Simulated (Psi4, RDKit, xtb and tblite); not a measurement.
Two geometries of C₁₁H₁₄O, SMILES C(C)(C)(c1cc(C=O)ccc1)C, relaxed at GFN2-xTB with one dihedral held; other torsions can differ between them too.

Structure A

```
26

C     -1.6971    -0.9348     1.2296
C     -1.4151    -0.2287    -0.1040
C     -2.4600     0.8742    -0.2934
C     -1.5558    -1.2261    -1.2626
C      0.0070     0.3088    -0.0849
C      0.3093     1.6612    -0.1963
C      1.6206     2.1098    -0.1618
C      2.6665     1.2177    -0.0380
C      2.3866    -0.1419     0.0623
C      3.4899    -1.0943     0.3036
O      3.5753    -1.8277     1.2512
C      1.0681    -0.5780     0.0686
H     -2.7152    -1.3179     1.2412
H     -1.0181    -1.7673     1.3899
H     -1.5810    -0.2373     2.0564
H     -2.3127     1.3966    -1.2360
H     -3.4537     0.4313    -0.3074
H     -2.4257     1.5917     0.5231
H     -2.5741    -1.6064    -1.3057
H     -1.3294    -0.7390    -2.2090
H     -0.8834    -2.0709    -1.1441
H     -0.4760     2.3911    -0.3053
H      1.8233     3.1684    -0.2325
H      3.6895     1.5633    -0.0135
H      4.3140    -1.0246    -0.4391
H      0.8893    -1.6365     0.1814
```

Structure B

```
26

C     -1.6970    -0.9462     1.2297
C     -1.4098    -0.2370    -0.1011
C     -2.4592     0.8601    -0.2979
C     -1.5334    -1.2354    -1.2606
C      0.0095     0.3069    -0.0704
C      0.3090     1.6598    -0.2010
C      1.6187     2.1177    -0.1675
C      2.6659     1.2356    -0.0030
C      2.3918    -0.1249     0.1301
C      3.4779    -1.0935     0.3058
O      3.3403    -2.2848     0.4289
C      1.0728    -0.5712     0.0954
H     -2.7123    -1.3368     1.2327
H     -1.0133    -1.7742     1.3931
H     -1.5934    -0.2489     2.0586
H     -2.3126     1.3787    -1.2426
H     -3.4508     0.4125    -0.3125
H     -2.4305     1.5818     0.5154
H     -2.5471    -1.6270    -1.3091
H     -1.3074    -0.7456    -2.2057
H     -0.8514    -2.0718    -1.1384
H     -0.4789     2.3835    -0.3318
H      1.8135     3.1751    -0.2719
H      3.6873     1.5865     0.0233
H      4.4873    -0.6336     0.3187
H      0.9127    -1.6333     0.2032
```

Problem. Which is lower in energy at the level Psi4 with B3LYP-D3(BJ)/def2-SVP // GFN2-xTB, and by how much?

Solution. B is lower, by 7.14 kcal/mol (dihedral C8–C9–C10–O11: 120° in A, 180° in B).

E(B) − E(A) in kcal/mol at the other levels, on the same two geometries: GFN2-xTB (xtb and tblite) -4.06; MMFF94 // GFN2-xTB (RDKit) -5.70; B3LYP/def2-SVP // GFN2-xTB (Psi4) -7.09.
